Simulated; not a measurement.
A nudged elastic band was laid between two geometries of CH₉AsSSi₂ (14 atoms, charge 0, multiplicity 1).

These are results of RKS B3LYP-D4/def2-SVP, not measurements.

```
movable images  : 7
climbing image  : yes
spring          : 5.0 eV/Å²
optimiser       : quadratic models (default)
start path      : IDPP
force threshold : 0.05 eV/Å
iteration limit : 36
end points      : relaxed
```

First end point:

```xyz
14
Properties=species:S:1:pos:R:3
Si -1.784 1.990 0.530
S -0.228 1.139 1.752
C 0.800 0.295 0.457
Si 0.198 -1.471 0.112
As 1.488 -2.579 -1.573
H -2.646 2.758 1.468
H -1.200 2.898 -0.501
H -2.593 0.952 -0.172
H 0.840 0.902 -0.461
H 1.825 0.266 0.859
H -1.218 -1.440 -0.349
H 0.287 -2.273 1.365
H 2.806 -2.100 -0.957
H 1.413 -1.364 -2.503
```

Last end point:

```xyz
14
Properties=species:S:1:pos:R:3
Si -1.787 1.998 0.510
S -0.212 1.271 1.786
C 0.916 0.500 0.531
Si 0.472 -1.318 0.212
As 2.021 -2.212 -1.383
H -2.744 2.687 1.417
H -1.242 2.958 -0.496
H -2.478 0.900 -0.225
H 0.923 1.096 -0.396
H 1.930 0.569 0.955
H -0.942 -1.413 -0.249
H 0.625 -2.082 1.482
H 1.186 -3.480 -1.570
H 1.319 -1.506 -2.546
```

(1) What changes between the two ends?

(2) Give the energies along the band, and the barrier.

(3) What is the geometry of the highest image?

(4) What are the harmonic wavenumbers there?

## Answers

(1) No bond is made or broken. The height of As5 over the plane of its neighbours goes from -0.95 to 0.95 Å.

(2) The forces met the threshold. The highest image is number 4 of 0 to 8, 1.31 eV above the first end and 1.29 eV above the last; the last end lies 0.02 eV above the first. A vibrational analysis at the climbing image gives one clearly imaginary mode, 722i cm⁻¹: a first-order saddle point.

| image | path coordinate (Å) | energy (eV) | height of As5 over the plane of its neighbours (Å) |
| --- | --- | --- | --- |
| 0 | 0.00 | 0.00 | -0.95 |
| 1 | 0.51 | 0.01 | -0.93 |
| 2 | 1.03 | 0.09 | -0.86 |
| 3 | 1.54 | 0.48 | -0.55 |
| 4 | 2.06 | 1.31 | 0.02 |
| 5 | 2.71 | 0.27 | 0.71 |
| 6 | 3.35 | 0.06 | 0.93 |
| 7 | 4.00 | 0.03 | 0.94 |
| 8 | 4.65 | 0.02 | 0.95 |

(3) 
```xyz
14
Properties=species:S:1:pos:R:3
Si -2.048 1.912 0.534
S -0.535 1.093 1.833
C 0.722 0.534 0.585
Si 0.379 -1.264 0.102
As 1.869 -2.105 -1.425
H -3.099 2.450 1.440
H -1.475 3.004 -0.306
H -2.635 0.886 -0.375
H 0.742 1.205 -0.288
H 1.706 0.617 1.072
H -0.984 -1.353 -0.486
H 0.531 -2.130 1.300
H 3.044 -2.940 -1.058
H 1.769 -1.937 -2.900
```

(4) 722i, 42, 59, 66, 93, 119, 161, 205, 358, 409, 473, 499, 623, 630, 649, 678, 731, 816, 838, 896, 922, 930, 937, 973, 1082, 1144, 1403, 2210, 2218, 2238, 2246, 2254, 2359, 2393, 3061, 3126 cm⁻¹.

Run time: 8.8 min on 2 threads of Intel(R) Xeon(R) Platinum 8375C CPU @ 2.90GHz (Ice Lake), with other jobs on the host, peak memory 0.46 GiB.
